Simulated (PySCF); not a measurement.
Compound: C₆H₄ClF.
Z-matrix (Å and degrees, PBE0-D3(BJ)/def2-SVP geometry), rows numbered from 1:
```
F 
C   1  1.3249
C   2  1.3887  1  119.75
C   3  1.3930  2  119.62  1   179.88
C   4  1.3939  3  120.10  2     0.03
C   5  1.3929  4  120.12  3     0.01
C   6  1.3937  5  120.00  4    -0.02
Cl  7  1.7236  2  119.37  1     0.07
H   3  1.0919  2  118.48  1    -0.12
H   4  1.0921  3  119.60  2  -179.97
H   5  1.0920  4  120.32  3  -179.95
H   6  1.0914  5  121.25  4  -179.98
```

Computed, not measured: TDDFT CAM-B3LYP/def2-SVPD, vertical, gas phase, core orbitals frozen in the response in PySCF.

**Question.** Predict the UV-vis stick spectrum at this level.

**Answer.** 

```tsv
state	E (eV)	ν̃ (cm⁻¹)	f	symmetry	main configurations (H = HOMO, L = LUMO)
S1	5.29	42690	0.018	A′	H→L (51%), H-1→L+1 (21%), H→L+1 (14%)
S2	5.99	48290	0.055	A′	H→L+1 (38%), H-1→L (33%), H→L (24%)
S3	6.52	52610	0.0001	–	H→L+2 (70%), H→L+3 (11%)
S4	6.85	55260	0.416	A′	H→L+1 (45%), H-1→L (45%)
S5	6.92	55840	0.658	A′	H-1→L+1 (67%), H→L (21%)
S6	7.15	57700	0.011	A″	H→L+3 (81%), H→L+2 (12%)
S7	7.21	58170	0.0025	A″	H-1→L+2 (84%)
S8	7.48	60310	0.0007	–	H-2→L (89%)
S9	7.57	61080	0.0027	A″	H-1→L+3 (86%)
S10	7.80	62950	0.0069	A″	H→L+5 (62%), H→L+4 (11%)
```

Triplets (Tamm–Dancoff): T1 3.98 eV, H→L+1 (31%), H→L (26%), H-1→L (26%); T2 4.56 eV, H→L (66%), H-1→L+1 (14%), H-1→L (14%); T3 4.71 eV, H-1→L (50%), H→L+1 (46%); T4 5.24 eV, H-1→L+1 (72%), H→L+1 (15%).

The lowest singlet comes at 234 nm (511 kJ/mol) in the ultraviolet; it is weak; its leading configuration is HOMO→LUMO (51%). The most intense listed level is S5 at 6.92 eV (179 nm, f = 0.658), 1.63 eV above S1. Löwdin shares by element: HOMO carbon 50% or more, chlorine 20% (atoms not listed hold the other 30%); LUMO carbon 72% or more (atoms not listed hold the other 28%). Of the 10 states listed, 5 reach f = 0.01 and 1 stays under 0.0005. The oscillator strengths of these states sum to 1.171; summed over the whole spectrum of an exact calculation they would give the number of electrons, 66 (Thomas–Reiche–Kuhn). Orbital energies (eV): HOMO-3 -11.32, HOMO-2 -10.59, HOMO-1 -8.99, HOMO -8.53, LUMO 0.16, LUMO+1 0.50, LUMO+2 1.23. The vertical ionisation energy (ΔSCF) is 9.28 eV, 1.47 eV above S10. Symmetry labels in Cs follow from the direction of the transition dipole and are given only for states with f of 0.002 or more. Singlets were solved by full linear response, triplets in the Tamm–Dancoff approximation.

Run time: the TDDFT CAM-B3LYP/def2-SVPD run behind this (12 atoms in its input) took 1.9 min of wall time on one thread (processor not recorded).
